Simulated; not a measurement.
Species: Ra+. Configuration: [Rn] 7s1 (the NIST ground configuration). Method: Dirac Kohn-Sham, Slater X-alpha with alpha = 1.026, spin-unpolarised, spherical densities, point nucleus; computed with a radial shooting solver on a logarithmic mesh with Libxc functionals.

Unscreened Slater integrals over Kohn-Sham orbitals (hartree). Large and small components are both included.

integral,value
"F0(7s1/2,7s1/2)",0.22615
"F0(7s1/2,6p3/2)",0.27290
"G1(7s1/2,6p3/2)",0.033347
"F0(7s1/2,6p1/2)",0.27732
"G1(7s1/2,6p1/2)",0.021658
"F0(7s1/2,6s1/2)",0.28125
"G0(7s1/2,6s1/2)",0.012837
"F0(6p3/2,6p3/2)",0.43708
"F2(6p3/2,6p3/2)",0.23904
"F0(6p3/2,6p1/2)",0.46107
"G2(6p3/2,6p1/2)",0.24092
"F0(6p3/2,6s1/2)",0.48212
"G1(6p3/2,6s1/2)",0.28872
"F0(6p1/2,6p1/2)",0.49142
"F0(6p1/2,6s1/2)",0.51884
"G1(6p1/2,6s1/2)",0.35444
"F0(6s1/2,6s1/2)",0.55297

Timing: the calculation behind this took 0.25 s on one thread (processor not recorded).
